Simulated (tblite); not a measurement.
Compound: C5H13OPSi.
Z-matrix (Å and degrees, GFN2-xTB geometry), rows numbered from 1:
```
C 
Si  1  1.8959
C   2  1.9034  1  110.17
C   3  1.5194  2  110.83  1   172.76
P   4  1.8237  3  113.16  2   -57.99
O   5  1.4657  4  113.90  3  -172.68
C   5  1.8240  4  108.18  3    59.48
C   7  1.5194  5  113.12  4   -59.45
H   1  1.0854  2  112.20  3   -59.83
H   1  1.0839  2  110.78  3    60.60
H   1  1.0839  2  110.69  3   179.81
H   2  1.4763  1  111.04  3  -120.24
H   3  1.0914  2  111.06  1   -65.40
H   3  1.0917  2  110.13  1    52.29
H   4  1.0957  3  112.34  2  -177.97
H   4  1.0951  3  111.69  2    61.74
H   5  1.4003  4  102.94  3   -49.00
H   7  1.0957  5  106.01  4   176.92
H   7  1.0950  5  106.20  4    63.32
H   8  1.0913  2  110.95  1    65.23
H   8  1.0917  2  110.10  1   -52.37
```

Computed values, GFN2-xTB/tblite, gas phase, harmonic and unscaled. Errors from tens to a few hundred cm⁻¹ against measured bands are possible. Modes of hydrogen on phosphorus and silicon can be 10 to 20 % off. One conformer, not necessarily the lowest.

Harmonic wavenumbers (cm⁻¹): 57.8, 112.8, 148.4, 158.7, 169.3, 202.3, 231.7, 258.8, 319.9, 366.2, 441.0, 610.2, 624.0, 642.1, 657.2, 692.4, 734.9, 746.0, 765.1, 780.3, 805.4, 827.0, 848.6, 864.8, 923.4, 949.3, 1047.4, 1050.0, 1058.8, 1061.4, 1140.1, 1149.6, 1244.7, 1259.9, 1279.6, 1281.5, 1296.2, 1374.8, 1439.6, 1445.2, 1471.4, 1474.7, 1482.2, 1490.4, 2164.6, 2242.1, 2913.6, 2918.1, 2934.0, 2934.5, 2966.0, 2969.2, 2982.1, 2984.3, 3043.3, 3062.3, 3063.2.

A = 2951, B = 908.6, C = 751.2 MHz; mass 148.047 u (most abundant isotopes); point group Cs, symmetry number 1.

Task: Zero-point energy?

Result: ½Σν̃ = 37081 cm⁻¹ = 106.02 kcal/mol.

Task: Entropy at 500 K, 1 bar (ideal gas, RRHO, classical rotation)?

Result: Translation 43.48, rotation 31.00, vibration 51.53: S = 126.0 cal/(mol K).

Task: And Cp and H(500 K) − H(0)?

Result: Cp = 62.75 cal/(mol K), of which vibrations give 54.80 (their classical limit is 57 R = 113.3); H(500 K) − H(0) = 17.83 kcal/mol without the zero-point energy, 13.85 from vibrations.

Task: Which modes carry the vibrational entropy at 500 K?

Result: 57.8 cm⁻¹: 5.55; 112.8 cm⁻¹: 4.23; 148.4 cm⁻¹: 3.69; 158.7 cm⁻¹: 3.56; 169.3 cm⁻¹: 3.44; 202.3 cm⁻¹: 3.09 cal/(mol K); the other 51 give 27.97 together.

Task: Blend soft modes into free rotors: weight 1/[1 + (100 cm⁻¹/ν̃)⁴] for the oscillator and the rest for a rotor with moment μB/(μ + B), μ = h/(8π²ν), B = 10⁻⁴⁴ kg m². What vibrational entropy results?

Result: 49.37 cal/(mol K) in place of 51.53, which changes −T·S at 500 K by +1.08 kcal/mol.

Task: How do the functions run with temperature in this model?

Result: 
```tsv
T (K)	S (cal/(mol K))	Cp (cal/(mol K))	H − H(0) (kcal/mol)	G − H(0) (kcal/mol)	ln q(vib)
50	58.1	12.1	0.47	-2.44	0.29
100	68.7	18.9	1.25	-5.62	1.25
298.15	99.2	41.6	7.18	-22.40	6.40
373.15	109.5	50.3	10.63	-30.23	8.46
750	155.0	79.9	35.83	-80.40	18.85
1000	179.6	91.1	57.31	-122.31	25.29
```

q(vib) and H(0) count from the zero-point level.

Hindered rotation and anharmonicity are outside this model. Other conformers, if any are populated, would add a mixing term that is left out.

On an Arm Neoverse V1 with one thread, no GPU (shared host), this took 1.0 s of wall time. The figure is for the frequency step alone.
